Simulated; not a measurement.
Cartesian coordinates (Å):
```xyz
31

Si     1.8025     0.0000     1.2748
Si    -0.4181     2.2693     1.2986
Si    -2.6710     0.0067     1.3042
Si    -0.4255    -2.2619     1.3090
Si     1.8437    -0.0074    -1.9002
Si    -0.4100     2.2543    -1.8935
Si    -2.6689     0.0000    -1.8873
Si    -0.4168    -2.2610    -1.8840
O      0.9434     1.3663     1.6250
O      0.9374    -1.3603     1.6335
O      2.3034    -0.0060    -0.2989
O     -1.7687     1.3639     1.6269
O     -0.4091     2.7183    -0.2983
O     -1.7747    -1.3529     1.6332
O     -3.1284     0.0041    -0.2914
O     -0.4160    -2.7163    -0.2863
O      0.9479     1.3527    -2.2152
O      0.9438    -1.3657    -2.2117
O     -1.7684     1.3563    -2.2154
O     -1.7724    -1.3603    -2.2097
H     -0.4111     3.4763     2.1526
H     -3.8782     0.0113     2.1591
H     -0.4215    -3.4659     2.1672
H      3.0548    -0.0104    -2.7485
H     -0.4067     3.4603    -2.7501
H     -3.8770     0.0000    -2.7413
H     -0.4180    -3.4715    -2.7341
C      3.3684     0.0000     2.3817
F      4.1403     1.0910     2.1451
F      4.1326    -1.0987     2.1560
F      3.0419     0.0077     3.6991
```
Charge 0, multiplicity 1.

### Question
Give the dipole moment, total energy, LUMO, HOMO and HOMO–LUMO gap at the level the program with PBE0-D3(BJ)/def2-SVP // PBE-D3(BJ)/def2-SVP.

### Answer

dipole moment: 2.69 D
total energy: -3557.8282 Ha
LUMO: 0.24 eV
HOMO: -9.16 eV
HOMO–LUMO gap: 9.40 eV
